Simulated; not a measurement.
Values are calculated unless marked as measured or tabulated.
Ionisation ladder of terbium, from Tb LIX to Tb LXI. Each ion is in the ground configuration listed by NIST, and IE = E(next ion) - E(this ion). Level of theory: scalar-relativistic Kohn-Sham, SCAN, spin-polarised, spherical densities, finite nucleus; open shells are filled with parallel spins first (spin-orbit coupling, left out, can overturn this in heavy ions); meta-GGA in the generalised Kohn-Sham scheme; Fermi nuclear charge, rms radius 5.06 fm (a radial shooting solver on a logarithmic mesh with Libxc functionals).

species  configuration  E (hartree)  IE, Delta-SCF (eV)  -e(HOMO) (eV)   HOMO  <r> HOMO (bohr)  IE, NIST (eV)    kind  error (eV)
Tb LIX    [He] 2s2 2p3   -6972.2806             12871.5        12732.1  2p up           0.0774          12563  theory      +308.5
Tb LX     [He] 2s2 2p2   -6499.2619             13154.9        13017.6  2p up           0.0770          13658  theory      -503.1
Tb LXI    [He] 2s2 2p1   -6015.8277             13429.1        13296.7  2p up           0.0765          14003  theory      -573.9

Reference values: NIST Atomic Spectra Database (exp. = measured, semi-emp. = semi-empirical, theory = theoretical value adopted there). The ionisation energy per charge of the ion left behind rises most, in proportion, at Tb LX ([He] 2s2 2p2), from 218.16 to 219.25 eV. Open shells are spherical and high-spin; term and fine-structure splittings are not resolved. Spin-orbit splitting is averaged out at the scalar-relativistic level.

Time and hardware: 4 timed runs behind this needed 0.09 to 4.8 s of wall time each, on one thread (processor not recorded).
